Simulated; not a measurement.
Results of a calculation; reference values are marked as such.
Species: Se26+. Configuration: [He] 2s2 2p4. Level of theory: non-relativistic Kohn-Sham, PBE, spin-unpolarised, spherical densities, point nucleus (a radial shooting solver on a logarithmic mesh with Libxc functionals).

Unscreened Slater integrals over Kohn-Sham orbitals (hartree).

\begin{tabular}{lr}
integral & value \\ \hline
F0(2p,2p) & 5.5371 \\
F2(2p,2p) & 2.6495 \\
F0(2p,2s) & 5.0244 \\
G1(2p,2s) & 2.8297 \\
F0(2p,1s) & 7.4953 \\
G1(2p,1s) & 1.3972 \\
F0(2s,2s) & 4.7036 \\
F0(2s,1s) & 6.5810 \\
G0(2s,1s) & 0.64083 \\
F0(1s,1s) & 20.913 \\
\end{tabular}

Derived for the open shells (J is the average intra-shell exchange parameter used in DFT+U). 2p: J = F2/5 = 0.5299 hartree; in LS coupling 1D lies 6 F2/25 = 0.6359 hartree above 3P.

Cost: the calculation behind this needed 0.04 s of wall time on one thread (processor not recorded).
